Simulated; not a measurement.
Results of a calculation; reference values are marked as such.
Species: Rn XLI. Configuration: [Kr] 4d10.

Code: a radial shooting solver on a logarithmic mesh with Libxc functionals. Model: Dirac Kohn-Sham, PBE, spin-unpolarised, spherical densities, finite nucleus; Fermi nuclear charge, rms radius 5.6915 fm.

Energy parts (eV):
| part | energy |
|---|---|
| total | -616577.54 |
| kinetic | 735094.68 |
| electron-nucleus | -1490207.52 |
| Hartree | 148175.69 |
| exchange-correlation | -9640.39 |

Orbitals (lengths in bohr, moments of r in powers of bohr; r(90%) holds 90 % of the orbital's charge):
orbital  occ.  eigenvalue (eV)  r(90%)
1s1/2       2        -100059.0  0.0277
2s1/2       2        -19603.67  0.0985
2p1/2       2        -18933.69  0.0858
2p3/2       4        -16184.67  0.0982
3s1/2       2        -6085.096   0.238
3p1/2       2        -5782.973   0.230
3p3/2       4        -5152.500   0.252
3d3/2       4        -4663.249   0.227
3d5/2       6        -4531.274   0.233
4s1/2       2        -2577.517   0.476
4p1/2       2        -2443.806   0.476
4p3/2       4        -2254.129   0.513
4d3/2       4        -2040.686   0.509
4d5/2       6        -2002.006   0.519
5s1/2       0        -1401.821   0.827
5p1/2       0        -1339.620   0.838
5p3/2       0        -1264.779   0.886

The highest occupied level is 4d5/2 at -2002.0 eV. The density falls to 0.001 e/bohr^3 at r = 1.00 bohr. For comparison, the ionisation energy in NIST's Atomic Spectra Database is 2033 eV (theoretical). In exact Kohn-Sham theory the highest level is minus the ionisation energy, but local and semilocal functionals leave it too shallow, through self-interaction and a potential that decays too fast; potentials with the right tail come closer.

The calculation behind this needed 0.1 s of wall time on one thread (processor not recorded).
